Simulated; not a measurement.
The numbers below are computed, except where a source is named.
Task: Isoelectronic series with 13 electrons, each ion in its NIST ground configuration. Level of theory: scalar-relativistic Kohn-Sham, BLYP, spin-polarised, spherical densities, point nucleus; open shells are filled with parallel spins first (spin-orbit coupling, left out, can overturn this in heavy ions) (a radial shooting solver on a logarithmic mesh with Libxc functionals). Total energies (hartree) and orbital eigenvalues (eV) (* marks an orbital that is empty in some or all of the ions):

ion    configuration  E (hartree)   3p down*      3p up    3s down      3s up
Al      [Ne] 3s2 3p1   -242.84065    -2.2196    -2.7670    -7.2424    -7.8522
Ar5+    [Ne] 3s2 3p1   -521.44589   -80.7750   -82.8488   -97.2275   -99.3685
V10+    [Ne] 3s2 3p1   -910.77435  -239.1843  -242.5724  -267.3210  -270.7896
As20+   [Ne] 3s2 3p1  -2027.29721  -787.9328  -793.8000  -843.3275  -849.2891
Sr25+   [Ne] 3s2 3p1  -2758.75116  -1178.893  -1185.975  -1251.529  -1258.708
Tc30+   [Ne] 3s2 3p1  -3609.38156  -1648.627  -1656.920  -1742.373  -1750.765
Cd35+   [Ne] 3s2 3p1  -4582.70013  -2198.211  -2207.716  -2318.379  -2327.987
I40+    [Ne] 3s2 3p1  -5682.88822  -2828.924  -2839.648  -2982.621  -2993.456
Ce45+   [Ne] 3s2 3p1   -6914.8997  -3542.245  -3554.200  -3738.809  -3750.883
Eu50+   [Ne] 3s2 3p1   -8284.5956  -4339.861  -4353.060  -4591.398  -4604.728
Er55+   [Ne] 3s2 3p1   -9798.9220  -5223.669  -5238.129  -5545.734  -5560.341
Ta60+   [Ne] 3s2 3p1  -11466.1472  -6195.789  -6211.531  -6608.257  -6624.164
Pt65+   [Ne] 3s2 3p1  -13296.1842  -7258.576  -7275.626  -7786.769  -7804.001
Bi70+   [Ne] 3s2 3p1  -15301.0368  -8414.635  -8433.022  -9090.810  -9109.394
Ra75+   [Ne] 3s2 3p1  -17495.4348  -9666.836  -9686.594  -10532.19  -10552.15

Estimate the row of Ni15+ ([Ne] 3s2 3p1).

Result: E (hartree) -1412.09970; 3p down* -474.8886; 3p up -479.5297; 3s down -515.7570; 3s up -520.4876.

Time and hardware: 16 timed runs behind this took 0.13 to 0.15 s of wall time each (median 0.14 s), on one thread (processor not recorded).
